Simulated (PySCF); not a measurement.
PySCF was given this input for B(Cl)(OH)(SMe) with one C–H bond stretched to 1.8 times its length:
```python
from pyscf import gto, scf, mcscf, mrpt
import numpy

mol = gto.Mole()
mol.atom = '''
    B     0.220452    0.263568    0.332389
    Cl    0.094537   -0.049239    2.052690
    O     0.956537    1.277631   -0.135364
    H     1.417590    1.834461    0.493825
    S    -0.652665   -0.793356   -0.830534
    C    -0.176341   -0.027868   -2.419651
    H    -0.517498    1.001103   -2.436878
    H    -1.051705   -1.067645   -3.819439
    H     0.901565   -0.070970   -2.527949
'''
mol.basis = 'sto-3g'
mol.charge = 0
mol.spin = 0
mol.verbose = 4
mol.build()

mf = scf.RHF(mol)
mf.kernel()
mc = mcscf.CASSCF(mf, 2, 2)
mc.fix_spin_(ss=0.0)
mc.kernel()
occ = numpy.linalg.eigvalsh(mc.fcisolver.make_rdm1(mc.ci, mc.ncas, mc.nelecas))[::-1]
ss = mc.fcisolver.spin_square(mc.ci, mc.ncas, mc.nelecas)[0]
print('natural occupations', occ.round(4), ' <S^2>', round(ss, 4))
e2 = mrpt.NEVPT(mc).kernel()
print('E(NEVPT2) = %.10f' % (mc.e_tot + e2))
```

Give the number of basis functions at the level CASSCF(2,2)+NEVPT2/STO-3G run with PySCF.

37

Estimate the total energy that CASSCF(2,2)+NEVPT2/STO-3G returns for this input.

-985.8197 Eh

What is the computed NEVPT2 correction (CASSCF(2,2)+NEVPT2/STO-3G)?

-0.1949 Eh

The active space missed the stretched bond here: it paired a sulfur lone pair with the C–H antibonding orbital and left out the C–H bonding orbital. The natural occupations stayed at 2.0 and 0.0 and the CASSCF energy equals the RHF one, so this is in effect a perturbative correction to a single determinant.

Predict the SCF-reference dipole moment from CASSCF(2,2)+NEVPT2/STO-3G.

2.57 D

What is the computed nuclear repulsion energy (CASSCF(2,2)+NEVPT2/STO-3G)?

260.1897 Eh
